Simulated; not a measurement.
Reactions of `C[C]1(N)[AlH][SiH2]1`.

Program: an electronic-structure code. Geometries: PBE0-D4/def2-TZVP. ΔE: electronic, gas phase. CCSD(T)/CBS adds triple-zeta CCSD(T) − MP2 to the extrapolated MP2 energy (def2 sets, frozen cores). This one scheme is used for every species, atoms too. DFT in def2-TZVPP. No spin–orbit coupling; open shells (•) take unrestricted orbitals. Spin–orbit coupling would lower the free atoms: a little for Al, C, Si. Each species was taken in one conformer, which may not be the lowest.

| reaction | PBE-D4 (kJ/mol) | PBE0-D4 (kJ/mol) | B2PLYP (kJ/mol) |
| --- | --- | --- | --- |
| `C[C]1(N)[AlH][SiH2]1` → Al• + 2 C• + 8 H• + N• + Si• | 4380 | 4312 | 4235 |
| `C[C]1(N)[AlH][SiH2]1` → `C=C([SiH3])[NH][AlH2]` | -151 | -157 | -199 |
| `C[C]1(N)[AlH][SiH2]1` → `[CH3][Al]1[NH][SiH]1C` | -278 | -287 | -312 |
| `C[C]1(N)[AlH][SiH2]1` → `N=[CH][AlH][CH2][SiH3]` | -84 | -89 | -132 |
| `C[C]1(N)[AlH][SiH2]1` + H₂ → `C[CH]1[AlH][SiH2]1` + NH₃ | -93 | -104 | -116 |

Q: Give the CCSD(T)/CBS values in the same order. (Best estimate.)

A: The calculation gave: 4296, -185, -303, -121, -110 kJ/mol.

Largest T1 diagnostic: 0.018, for Al•.

Wall-clock times of runs on species here (2 to 13 atoms): PBE-D4/def2-TZVPP single point (7 runs), 0.1 to 4.3 s each; CCSD(T)/def2-TZVPP single point (7 runs), 0.1 s to 8.5 min each. They ran on 2 to 4 threads of various AMD EPYC, Arm Neoverse and Intel Xeon processors (where recorded). Some hosts were shared, so the times are rough. The program was a development build.
